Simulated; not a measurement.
Program: an electronic-structure code. Geometries: PBE0-D4/def2-TZVP. ΔE: electronic, gas phase. CCSD(T)/CBS is the MP2 limit (def2-TZVPP, def2-QZVPP) plus CCSD(T) − MP2 in def2-TZVPP, frozen cores. DFT in def2-TZVPP. B3LYP here is the variant with VWN-RPA as its local correlation; programs differ in this. Elements past krypton have def2 core potentials. For Sn outer-core shells are correlated without core-valence functions, which leaves a few kJ/mol of doubt a bond. Each species was taken in one conformer, which may not be the lowest.

Consider the formal exchange of groups at a C–C bond: `FCCCF` + `[SiH3][SnH3]` → `FC[SiH2][SnH3]` + `CCF`.

(1) Is it downhill or uphill in electronic energy at CCSD(T)/CBS, and by how much? (An estimate is asked.)

(2) What do these levels give: r2SCAN-D4, PBE, PBE0, B3LYP, SCS-MP2/def2-QZVPP, HF/CBS(def2)? (Estimate.)

Largest T1 diagnostic among the species: 0.013.

## Answers

(1) The program gave: Nearly level: ΔE = -2.8 kJ/mol.

(2) Computed: r2SCAN-D4 -4.0, PBE -6.5, PBE0 -3.0, B3LYP -5.0, SCS-MP2/def2-QZVPP -2.1, HF/CBS(def2) 4.2 kJ/mol.

From PBE to PBE0 (25 % exact exchange), in def2-TZVPP and without D4, ΔE moves by +3.6 kJ/mol. In def2-TZVPP, CCSD(T) changes the Hartree–Fock value by −4.3 kJ/mol (the triples alone add −0.7 kJ/mol) and MP2 changes it by −5.9 kJ/mol.

Wall-clock times of runs on species here (8 to 11 atoms): PBE0-D4/def2-TZVPP single point (4 runs), 1.6 to 4 s each; PBE0-D4/def2-TZVP vibrational analysis (3 runs), 30 s to 2.1 min each. They ran on 2 to 4 threads of Arm Neoverse V1 or Arm Neoverse V2 (where recorded). Some hosts were shared, so the times are rough. The program was a development build.
